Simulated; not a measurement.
Values are calculated unless marked as measured or tabulated.
F2+, configuration [He] 2s1.75 2p3.25 (fractional occupations, a model configuration). Code: a radial shooting solver on a logarithmic mesh with Libxc functionals. Model: scalar-relativistic Kohn-Sham, PBEsol, spin-polarised, spherical densities, finite nucleus; open shells are filled with parallel spins first; Fermi nuclear charge, rms radius 2.8976 fm.

Unscreened Slater integrals over Kohn-Sham orbitals (cm^-1). They are taken over the spin-up orbitals.

integral,value
"F0(2p,2p)",228440
"F2(2p,2p)",105190
"F0(2p,2s)",222170
"G1(2p,2s)",134530
"F0(2p,1s)",321900
"G1(2p,1s)",39993
"F0(2s,2s)",218420
"F0(2s,1s)",308500
"G0(2s,1s)",24479
"F0(1s,1s)",1169700

Derived for the open shells (J is the average intra-shell exchange parameter used in DFT+U). 2p: J = F2/5 = 21040 cm^-1.

The calculation behind this took 0.1 s of wall time on one thread (processor not recorded).
